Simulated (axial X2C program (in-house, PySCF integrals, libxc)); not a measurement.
# Which functional? An output for FlBr

An SCF output computed with an axial X2C code built on PySCF integrals for FlBr at 2.743 Å, two-component, state Ω = 1/2, Fl dyall-v2z [12s14p11d7f], Br dyall-v2z [7s8p5d] (cores contracted in-house), without its first line:

```
basis functions 214  fitting functions 1163  grid points 5804
iter        total energy     max residual
   1     -52227.148499630     2.86e+00
   2     -52227.210875813     3.94e-02
   3     -52227.211978502     2.31e-03
   4     -52227.212284725     1.35e-03
   5     -52227.212418822     1.17e-03
   6     -52227.212586466     8.96e-04
   7     -52227.212727954     5.99e-04
   8     -52227.212839598     2.41e-04
   9     -52227.212859602     9.54e-05
  10     -52227.212861936     7.68e-05
  11     -52227.212862365     6.80e-05
  12     -52227.212862651     4.70e-05
  13     -52227.212862818     1.62e-05
  14     -52227.212862838     4.42e-06
  15     -52227.212862840     1.58e-06
converged
one-electron -71634.06212193  Coulomb 19529.12642347  exact exchange -824.44176452  xc functional 0.00000000  nuclear repulsion 769.74738300  atomic mean-field constant -67.58278286
```

**Question.** Which level of theory produced it?
A. HF
B. BHandHLYP
C. r2SCAN0

**Answer.** A. The exact-exchange term against the functional term shows a share of 1 of exact exchange.

Time and hardware: 3 timed runs behind this (inputs of 2 atoms) needed 27 to 31 s of wall time each, on one thread of Arm Neoverse N1. The hosts were shared with other jobs, which can slow a run.
